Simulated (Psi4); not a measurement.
NO2, charge -1, singlet, at a GFN2-xTB geometry (a state made from the parent by changing its charge) (a gas-phase anion, which may not be bound at this level), atoms displaced at random by about 0.03 Å a coordinate; HF/cc-pVDZ, gradient in Psi4.

Here is a job for Psi4.
```
memory 2 GB

molecule mol {
-1 1
O     1.093228   -0.170039    0.011762
N    -0.003874    0.477902    0.033066
O    -1.082775   -0.246767    0.019499
symmetry c1
no_reorient
no_com
}

set {
  basis cc-pvdz
  reference rhf
}

gradient('scf')
print_variables()
```

Question: Predict the main parts of the log of this Psi4 run.

Answer: 
```
gradient() will perform analytic gradient computation.

   => Loading Basis Set <=

    Name: CC-PVDZ
    Role: ORBITAL
    Keyword: BASIS

         ---------------------------------------------------------
                                   SCF
               by Justin Turney, Rob Parrish, Andy Simmonett
                          and Daniel G. A. Smith
                              RHF Reference
         ---------------------------------------------------------

  ==> Geometry <==

    Molecular point group: c1
    Full point group: C1

    Geometry (in Angstrom), charge = -1, multiplicity = 1:

       Center              X                  Y                   Z               Mass
    ------------   -----------------  -----------------  -----------------  -----------------
         O            1.093228000000    -0.170039000000     0.011762000000    15.994914619570
         N           -0.003874000000     0.477902000000     0.033066000000    14.003074004430
         O           -1.082775000000    -0.246767000000     0.019499000000    15.994914619570

  Running in c1 symmetry.

  Rotational constants: A =      3.65756  B =      0.44434  C =      0.39658 [cm^-1]
  Rotational constants: A = 109650.83209  B =  13321.06009  C =  11889.30103 [MHz]
  Nuclear repulsion =   61.608448701271676

  Charge       = -1
  Multiplicity = 1
  Electrons    = 24
  Nalpha       = 12
  Nbeta        = 12

  ==> Algorithm <==

  SCF Algorithm Type is DF.
  DIIS enabled.
  MOM disabled.
  Fractional occupation disabled.
  Guess Type is SAD.
  Energy threshold   = 1.00e-08
  Density threshold  = 1.00e-08
  Integral threshold = 1.00e-12

  ==> Primary Basis <==

  Basis Set: CC-PVDZ
    Blend: CC-PVDZ
    Number of shells: 18
    Number of basis functions: 42
    Number of Cartesian functions: 45
    Spherical Harmonics?: true
    Max angular momentum: 2

   => Loading Basis Set <=

    Name: (CC-PVDZ AUX)
    Role: JKFIT
    Keyword: DF_BASIS_SCF

  ==> Integral Setup <==

  SCF_SUBTYPE=INCORE selected. In-core MEM_DF algorithm will be used.
  Using in-core AOs.

  ==> MemDFJK: Density-Fitted J/K Matrices <==

    J tasked:                   Yes
    K tasked:                   Yes
    wK tasked:                   No
    Algorithm:                 Core
    Schwarz Cutoff:           1E-12
    Mask sparsity (%):       0.0000
    Fitting Condition:        1E-10

   => Auxiliary Basis Set <=

  Basis Set: (CC-PVDZ AUX)
    Blend: CC-PVDZ-JKFIT
    Number of shells: 72
[...]
  @DF-RHF Final Energy:  -204.06840072754076
    Total Energy =                       -204.0684007275407623
[...]
 Magnitude           :                                                    0.3176917

 ------------------------------------------------------------------------------------

         ------------------------------------------------------------
                                   SCF GRAD
                          Rob Parrish, Justin Turney,
                       Andy Simmonett, and Alex Sokolov
         ------------------------------------------------------------

  ==> Geometry <==

    Molecular point group: c1
    Full point group: C1

    Geometry (in Angstrom), charge = -1, multiplicity = 1:

       Center              X                  Y                   Z               Mass
    ------------   -----------------  -----------------  -----------------  -----------------
         O            1.093228000000    -0.170039000000     0.011762000000    15.994914619570
         N           -0.003874000000     0.477902000000     0.033066000000    14.003074004430
         O           -1.082775000000    -0.246767000000     0.019499000000    15.994914619570

  Nuclear repulsion =   61.608448701271676

  ==> Basis Set <==

  Basis Set: CC-PVDZ
    Blend: CC-PVDZ
    Number of shells: 18
    Number of basis functions: 42
    Number of Cartesian functions: 45
    Spherical Harmonics?: true
    Max angular momentum: 2

  ==> DFJKGrad: Density-Fitted SCF Gradients <==

    Gradient:                    1
    J tasked:                  Yes
    K tasked:                  Yes
    wK tasked:                  No
    Integrals threads:           1
    Schwarz Cutoff:          1E-12
    Fitting Condition:       1E-10

   => Auxiliary Basis Set <=

  Basis Set: (CC-PVDZ AUX)
    Blend: CC-PVDZ-JKFIT
    Number of shells: 72
    Number of basis functions: 210
    Number of Cartesian functions: 243
    Spherical Harmonics?: true
    Max angular momentum: 3

  -Total Gradient:
     Atom            X                  Y                   Z
    ------   -----------------  -----------------  -----------------
       1        0.066819756401    -0.039733301004    -0.001304378404
       2        0.008961208105     0.090907899762     0.002264270045
       3       -0.075780964506    -0.051174598758    -0.000959891641

  Variable Map:
  ----------------------------------------------------------------------------
[...]
  Array Variable Map:
  ----------------------------------------------------------------------------
[...]
[...]
```
